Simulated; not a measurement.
Ligand exchange: GaH3 + SiH(CH3)2I → GaH2I + SiH2(CH3)2

Gas-phase species: GaH3 `[GaH3]`, singlet; SiH(CH3)2I, singlet; GaH2I `[GaH2][I]`, singlet; SiH2(CH3)2 (dimethylsilane), singlet. The partners trade H for I: Ga–H and Si–I bonds give way to Ga–I and Si–H.

Shapes, held fixed at every level: PBE0-D4/def2-TZVP. Programs: an electronic-structure code. The zero-point and thermal change to 298 K, harmonic and unscaled (PBE0-D4/def2-TZVP), is +3.5 kJ/mol.

**Question.** Estimate ΔH(298 K) of this reaction.

**Answer.** The highest level, CCSD(T)/def2-TZVPP, gives ΔH(298 K) = -46.0 kJ/mol; the levels span -55.7 to -42.2. The column of differences is taken from that level and isn't an error. No measured value is set beside it here. For atoms past krypton def2 sets carry core potentials with scalar relativity. Relativity is left out for Ga. Outer-core shells of Ga, I are correlated, in sets that cover them unevenly.

| level | kind | ΔH(298 K) (kJ/mol) | less CCSD(T)/def2-TZVPP |
| --- | --- | --- | --- |
| PBE-D4/def2-TZVPP | GGA | -42.3 | +3.7 |
| B3LYP-D4/def2-TZVPP | global hybrid | -45.3 | +0.7 |
| BHLYP-D4/def2-TZVPP | global hybrid | -47.3 | -1.3 |
| PBE0-D4/def2-TZVPP | global hybrid | -42.8 | +3.2 |
| B2PLYP/def2-TZVPP | double hybrid | -48.8 | -2.8 |
| MP2/def2-TZVPP | perturbation theory | -42.2 | +3.8 |
| CCSD(T)/def2-SVP | coupled cluster or CI | -55.7 | -9.7 |
| CCSD(T)/def2-TZVPP | coupled cluster or CI | -46.0 | 0.0 |

Time and hardware: 32 timed runs behind this (inputs of 4 to 11 atoms) needed 0.65 s to 3.8 min of wall time each (median 2.8 s), on 2 to 4 threads of Arm Neoverse V2 (where recorded). For example: PBE0-D4/def2-TZVPP single point (4 runs), 0.75 to 3.5 s each; PBE0-D4/def2-TZVP vibrational analysis (4 runs), 14 s to 2.9 min each. Each time covers all that its run computed. Some hosts were shared, and the program was a development build.
